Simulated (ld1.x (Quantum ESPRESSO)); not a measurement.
Scattering properties, ultrasoft potential for platinum (Pt)

```json
{"Element": "platinum (Pt)", "Generator": "ld1.x (Quantum ESPRESSO) 7.5", "Type": "ultrasoft", "Functional": "BLYP", "Relativity": "scalar-relativistic", "Frozen core": "[Xe] 4f14", "Valence charge": "10", "Reference configuration": "5d9 6s0 6p0 (charge +1)", "Partial waves": "6s (bound, empty): rcut 2.10, rcutus 2.35 bohr; 6s channel at -0.55 Ry: rcut 2.10, rcutus 2.35 bohr; 6p (bound, empty): rcut 2.60, rcutus 3.30 bohr; 6p channel at -0.15 Ry: rcut 2.60, rcutus 3.30 bohr; 5d (bound): rcut 1.65, rcutus 2.00 bohr; 5d channel at 0.1 Ry: rcut 1.65, rcutus 2.00 bohr", "Local potential": "all-electron potential smoothed inside 2.10 bohr (lloc = -1)", "Core correction": "Bessel-smoothed model core inside 1.40 bohr", "Augmentation charge": "built from norm-conserving waves at rcut, not smoothed further"}
```

The phase is arctan(r·u′/u) with u = r·R(r), unwrapped; energies in Ry, scanned from -3 to 5 Ry. A pole is an energy at which the radial function vanishes at the test radius. The pseudo phase is shifted by a multiple of π to meet the all-electron one at the reference energy, and phase errors are pseudo minus all-electron; the curves can meet again beyond the range given. Levels narrower than the energy grid can be missing from the lists of poles.

| channel | radius (bohr) | reference energy (Ry) | poles, all-electron | poles, pseudo | unbroken range about the reference energy with phases within 0.05 rad | phase error 1 Ry above the reference energy (rad) |
| --- | --- | --- | --- | --- | --- | --- |
| s | 3.62 | -0.95 | -0.54, 3.52 | -0.54, 3.60 | the whole range | +0.000 |
| p | 3.62 | -0.50 | 0.39, 4.77 | 0.39, 2.42 | below 1.8 | +0.000 |
| d | 3.62 | -1.05 | -0.98, 2.03 | -0.98, 2.03 | the whole range | +0.000 |

Phases in the p channel:

```
E (Ry)  all-electron  pseudo
 -3.00         1.386   1.386
 -2.52         1.362   1.361
 -2.04         1.324   1.324
 -1.56         1.256   1.256
 -1.08         1.083   1.083
 -0.60         0.034   0.034
 -0.12        -1.339  -1.339
  0.36        -1.563  -1.563
  0.84        -1.670  -1.669
  1.32        -1.777  -1.779
  1.80        -1.992  -2.059
  2.28        -3.037  -4.460
  2.76        -4.291  -5.349
  3.24        -4.528  -7.371
  3.72        -4.618  -7.656
  4.20        -4.669  -7.748
  4.68        -4.706  -7.799
```

Cost: the run behind this took 2.7 s on one thread (processor not recorded).
